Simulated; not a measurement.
Species: Ac LXIII. Configuration: [Ar] 3d9 (the NIST ground configuration). Method: scalar-relativistic Kohn-Sham, SCAN, spin-polarised, spherical densities, finite nucleus; open shells are filled with parallel spins first (spin-orbit coupling, left out, can overturn this in heavy ions); meta-GGA in the generalised Kohn-Sham scheme; Fermi nuclear charge, rms radius 5.6697 fm; computed with a radial shooting solver on a logarithmic mesh with Libxc functionals.

Unscreened Slater integrals over Kohn-Sham orbitals (eV). They are taken over the spin-up orbitals.

integral    value
F0(3d,3d)  177.78
F2(3d,3d)  91.491
F4(3d,3d)  59.087
F0(3d,3p)  166.05
F2(3d,3p)  79.847
G1(3d,3p)  86.173
G3(3d,3p)  57.409
F0(3d,3s)  167.37
G2(3d,3s)  69.631
F0(3p,3p)  159.37
F2(3p,3p)  79.533
F0(3p,3s)  160.18
G1(3p,3s)  104.64
F0(3s,3s)  161.33

Derived for the open shells (J is the average intra-shell exchange parameter used in DFT+U). 3d: Racah B = F2/49 - 5 F4/441 = 1.197 eV, C = 35 F4/441 = 4.689 eV, C/B = 3.92, F4/F2 = 0.646, J = (F2 + F4)/14 = 10.76 eV.

Time and hardware: the run behind this needed 0.11 s of wall time on one thread (processor not recorded).
